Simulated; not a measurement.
Several starts with the same atoms were relaxed. The start labels give the H–Al–O angle (in degrees); Al–O–H was bent in every start, including the one called linear. [AlH(OH)]+. Multiplicity 1 throughout.

Level of theory: frozen-core CCSD(T)/def2-TZVP, restricted as run.

|  | start | first stationary point | final structure | point group | ΔE (kcal/mol) |
|---|---|---|---|---|---|
| A | bent 90 | minimum | same bonds, linear | C∞v | 0.0 |
| B | linear | minimum | same bonds, linear | C∞v | 0.0 |
| C | bent 120 | minimum | same bonds, linear | C∞v | 0.0 |
| D | bent 150 | minimum | same bonds, linear | C∞v | 0.0 |

ΔE is the electronic energy of the final structure above the lowest one found. Bonds are judged by distance (1.2 times the sum of covalent radii, 1.32 for bridging hydrogen, 1.5 where pieces are held stiffly; atoms across a flat four-ring of two O, N, S or halogen bridges, and doubly bridged s-block atoms, are not joined). An optimiser finds the nearest stationary point, so a lower structure may exist.
